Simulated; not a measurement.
Ideal-gas functions of AlBH$_{4}$NSb (`[BH]1[NH][SbH][AlH]1`) at 800 K and 1 bar, from a frequency run at PBE0-D4/def2-TZVP.

Molar mass 177.59 g/mol, point group C1 (symmetry number 1), electronic degeneracy 1, moments of inertia 89.692, 223.704, 307.494 u Å². Harmonic wavenumbers (cm⁻¹, unscaled): 155, 258, 321, 340, 449, 498, 558, 596, 617, 658, 868, 954, 1192, 1320, 1895, 1899, 2583, 3535.

Use S(trans) = R[1.5 ln M + 2.5 ln T − 1.1517]; rotational temperatures θ = 24.2544 K / I; S(rot) = R[ln(√π/σ · √(T³/θAθBθC)) + 1.5]; for each mode x = 1.438777 ν̃/T, S = R[x/(eˣ − 1) − ln(1 − e⁻ˣ)] and H = RT x/(eˣ − 1); 1 cm⁻¹ = 0.0119627 kJ/mol; R = 8.31446 J/(mol·K).

Problem. By hand: the entropy, in J/(mol·K).

Solution. Translation 194.0. Rotation: θ = 0.2704, 0.1084, 0.0789 K, giving 125.8. Vibration, mode by mode: 18.96, 14.77, 13.00, 12.53, 10.31, 9.50, 8.63, 8.12, 7.86, 7.38, 5.41, 4.78, 3.40, 2.84, 1.25, 1.24, 0.45, 0.11, in all 130.6. Electronic 0.0. Sum 450.4 J/(mol·K).

Problem. By hand: H − E and G − E in kJ/mol, counted from the electronic energy.

Solution. Zero-point energy ½ × 18696 × 0.0119627 = 111.8; thermal vibration 54.5; translation, rotation and pV give 4 RT = 26.6. H − E = 192.9 kJ/mol, and G − E = 192.9 − 800 × 450.4/1000 = -167.4 kJ/mol.

Vibration gives 29 % of the entropy. The sum counts one conformer and one mirror image; others add a mixing term.

Wall-clock times of runs on this molecule (8 atoms): PBE0-D4/def2-TZVP relaxation, 30 s; PBE0-D4/def2-TZVP vibrational analysis, 2.5 min. They ran on 2 threads of Arm Neoverse V2. The hosts were shared, and the program was a development build.
